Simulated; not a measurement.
Calculated with an electronic-structure code (gas phase, PBE0-D4/def2-TZVP geometries, no zero-point term in ΔE). CCSD(T)/CBS adds triple-zeta CCSD(T) − MP2 to the extrapolated MP2 energy (def2 sets, frozen cores). DFT in def2-TZVPP. def2 core potentials past Kr. For Se, Sn outer-core shells are correlated without core-valence functions, which leaves a few kJ/mol of doubt a bond. Scalar relativity is left out up to krypton.

Reaction (redistribution): `C[Se][SnH3]` + `[CH3][Al]([SiH3])[Cl]` → `[SiH3][Al]([Cl])[SnH3]` + dimethyl selenide

`C[Se][SnH3]`:

Cartesian coordinates in Å:
```
C -0.416 1.548 -0.590
Se -1.475 -0.090 -0.400
Sn 0.359 -1.527 0.568
H -0.067 1.894 0.380
H 0.422 1.387 -1.265
H -1.086 2.292 -1.019
H 1.671 -1.570 -0.525
H -0.297 -3.080 0.803
H 0.888 -0.853 2.047
```

`[CH3][Al]([SiH3])[Cl]`:

```xyz
10

C    -0.703    1.408   -1.149
Al    0.143    0.635    0.420
Si    0.546   -1.757    0.757
Cl    0.770    1.933    1.963
H    -1.710    1.000   -1.283
H    -0.140    1.155   -2.054
H    -0.779    2.495   -1.086
H     1.214   -2.055    2.053
H     1.400   -2.302   -0.339
H    -0.741   -2.512    0.717
```

`[SiH3][Al]([Cl])[SnH3]`:

Cartesian coordinates in Å:
```
Si -0.131 -2.079 -0.982
Al -0.808 -0.132 0.347
Cl -2.699 -0.206 1.276
Sn 0.614 2.079 0.736
H 0.134 -1.660 -2.388
H 1.140 -2.641 -0.441
H -1.158 -3.156 -0.994
H 0.969 2.853 -0.749
H -0.183 3.217 1.729
H 2.120 1.725 1.466
```

`C[Se]C`:

Z-matrix (Å, degrees):
```
C
Se 1 1.940
H 1 1.089 2 107.0
H 1 1.090 2 110.4 3 118.8
H 1 1.090 2 110.4 3 -118.8
C 2 1.940 1 96.9 3 -179.9
H 6 1.090 2 110.4 1 -61.2
H 6 1.090 2 110.4 1 61.1
H 6 1.089 2 107.0 1 180.0
```

| species | B97M-V energy (Eh) |
| --- | --- |
| `C[Se][SnH3]` | -2657.15438 |
| `[CH3][Al]([SiH3])[Cl]` | -1033.70800 |
| `[SiH3][Al]([Cl])[SnH3]` | -1209.86634 |
| `C[Se]C` | -2480.96671 |

Work out ΔE.

ΔE = (-1209.86634) + (-2480.96671) − (-2657.15438) − (-1033.70800) = 0.02933 Eh = +18.4 kcal/mol. CCSD(T)/CBS gives +17.9 kcal/mol.

Largest T1 diagnostic among the species: 0.013.

In def2-TZVPP, CCSD(T) changes the Hartree–Fock value by −2.5 kcal/mol (the triples alone add −0.1 kcal/mol) and MP2 changes it by −1.3 kcal/mol. From PBE to PBE0 (25 % exact exchange), in def2-TZVPP and without D4, ΔE moves by +0.8 kcal/mol. Leaving LDA and LC-ωPBE aside and taking each functional with its dispersion term where it has one, the values, not all of them listed here, spread over 2.8 kcal/mol, from revPBE-D4 to BHLYP-D4.

Wall times of runs on species here (9 to 10 atoms): revPBE-D4/def2-TZVPP single point (4 runs), 1.2 to 2.2 s each; PBE0-D4/def2-TZVPP single point (4 runs), 1.9 to 3.6 s each; BHLYP-D4/def2-TZVPP single point (4 runs), 1.9 to 3.9 s each; B97M-V/def2-TZVPP single point (4 runs), 4.4 to 9.5 s each; PBE0-D4/def2-TZVP relaxation (4 runs), 11 to 33 s each; PBE0-D4/def2-TZVP vibrational analysis (4 runs), 72 s to 2.4 min each. They ran on 2 to 4 threads of Arm Neoverse V1 (where recorded). Some hosts were shared, so the times are rough. The program was a development build.
